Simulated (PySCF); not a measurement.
**NMR parameters of Ga(NHMe2)2H3**

Ga(NHMe2)2H3, C4H17GaN2, point group C2.

Bonds: Ga1-N2, Ga1-N12, N2-C3, N2-C4, N12-C13, N12-C14. Ga1 carries H22, H23, H24; N2 carries H5; C3 carries H6, H7, H8; C4 carries H9, H10, H11; N12 carries H15; C13 carries H16, H17, H18; C14 carries H19, H20, H21.

GIAO calculations in PySCF 2.14.0 with density-fitted response routines on the PBE0-D3(BJ)/def2-SVP structure: isolated species, non-relativistic, equivalent atoms averaged; basis pcSseg-1 (pcSseg-2 on Ga).

**Question.** Give the isotropic shieldings (ppm) with B3LYP, PBE, PBE0.

**Answer.** 
```json
{"atoms": "Ga1", "environment": "Ga bonded to 2 N, 3 H", "B3LYP": "1552", "PBE": "1512", "PBE0": "1576"}
{"atoms": "N2/N12", "environment": "nitrogen bonded to 2 C, Ga, H", "B3LYP": "209.0", "PBE": "207.1", "PBE0": "217.5"}
{"atoms": "C3/C4/C13/C14", "environment": "carbon bonded to N, 3 H", "B3LYP": "140.6", "PBE": "140.9", "PBE0": "146.5"}
{"atoms": "H22/H23/H24", "environment": "hydrogen on a Ga bonded to 2 N", "B3LYP": "27.65", "PBE": "27.24", "PBE0": "27.49"}
{"atoms": "H6/H7/H8/H9/H10/H11/H16/H17/H18/H19/H20/H21", "environment": "hydrogen on a carbon bonded to N", "B3LYP": "29.12", "PBE": "28.92", "PBE0": "29.03"}
{"atoms": "H5/H15", "environment": "hydrogen on a nitrogen bonded to 2 C, Ga", "B3LYP": "31.17", "PBE": "30.87", "PBE0": "31.05"}
{"atoms": "HOMO–LUMO gap (eV)", "environment": "–", "B3LYP": "7.26", "PBE": "5.59", "PBE0": "7.74"}
```

**Question.** And the chemical shifts, against references computed in the same way?

**Answer.** 
```csv
atoms,"nucleus, reference",B3LYP,PBE,PBE0
Ga1,"⁷¹Ga, [Ga(H2O)6]3+",247,235,241
N2/N12,"¹⁵N, NH3",54.5,58.0,48.1
C3/C4/C13/C14,"¹³C, TMS",38.7,39.2,37.9
H22/H23/H24,"¹H, TMS",3.73,3.96,3.78
H6/H7/H8/H9/H10/H11/H16/H17/H18/H19/H20/H21,"¹H, TMS",2.26,2.27,2.24
H5/H15,"¹H, TMS",0.22,0.33,0.22
```

**Question.** Which part of the shielding of Ga1 depends on the functional?

**Answer.** Diamagnetic: B3LYP 2646, PBE 2647, PBE0 2647 ppm; paramagnetic: B3LYP -1094, PBE -1136, PBE0 -1071 ppm. The diamagnetic part, set mainly by inner electrons, hardly moves; the paramagnetic part goes with low-lying magnetically allowed excitations and carries the spread.

**Question.** What couplings does PBE/pcJ-1 (pcSseg-1 on Ga) (spin–dipole term only in couplings to heteroatoms) give?

**Answer.** ¹J(C3,H6) = 128.8, ¹J(N2,H5) = -66.6, ¹J(N2,C3) = -3.3, ²J(H6,H7) = -10.9, ²J(H22,H23) = 7.3, ²J(N2,H22) = -5.6, ²J(N2,N12) = 2.8, ³J(H5,H6) = 7.2, ³J(C3,H9) = 5.7 Hz (averaged over equivalent pairs; isotopes ¹³C, ¹H, ¹⁵N).

Relativistic effects, spin–orbit coupling among them, are left out; they matter for Ga and for the light atoms bonded to it. Experimental scales use liquid or dissolved standards, which lie at an offset from isolated NH3 (liquid NH3: subtract about 20 ppm).

Wall-clock times with 24 atoms in the input: B3LYP/pcSseg-1 Ga:pcSseg-2 NMR shielding, 31 s; PBE/pcSseg-1 Ga:pcSseg-2 NMR shielding, 36 s; PBE0/pcSseg-1 Ga:pcSseg-2 NMR shielding, 40 s; PBE/pcJ-1 Ga:pcSseg-1 indirect spin-spin coupling, 59 s. They ran on 2 threads of Intel Xeon Platinum 8488C. Each time covers all that its run computed. The hosts were shared, so the times are rough.
